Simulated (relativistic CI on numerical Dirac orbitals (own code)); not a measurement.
Computed by Dirac-Coulomb-Breit CI, separate exchange-only KLI orbitals for each configuration, model QED (radiative potential, 1s self-energy scaled to tabulated hydrogen-like ionisation energies), unscaled Slater integrals (own radial code, finite nucleus).

The strongest absorption lines from the ground level of an ion, among the configurations computed and to levels below about 493 eV (vacuum wavelength in nm, gf): 2.5370 (0.057), 2.6818 (0.32), 2.6919 (0.26), 2.7124 (0.39), 2.7172 (3.8), 2.7377 (0.06), 2.7840 (0.87), 2.7897 (1.8).

Question: Which ion is it?
A. Hs62+
B. Hs60+
C. Cf50+
D. Og70+

Answer: B. Hs60+ has 48 electrons and the ground level 4s²4p⁶4d¹⁰4f² ³H4; the strongest line goes to 4s²4p⁶4d⁹4f³ ³I°5. The pattern of lines fixes the number of electrons, and along that sequence the line energies rise steadily with the charge (about as its square where n changes within one kind of shell, about linearly where n is kept but much faster in heavy ions where fine structure, which grows about as Z⁴, sets the gap, and irregularly where shells cross), which fixes Z. Configurations outside the model, such as inner-shell arrays, can give stronger lines. At this charge energies of transitions that change n are usually good to better than 1 %, and those within a shell (Δn = 0) to a few per cent.

LS names give the leading component of a level, which can be under half, so a name can repeat, a term be missing and a line seem to break the LS rules.

Run time: the run behind this took 2.9 s of wall time on one thread (processor not recorded).
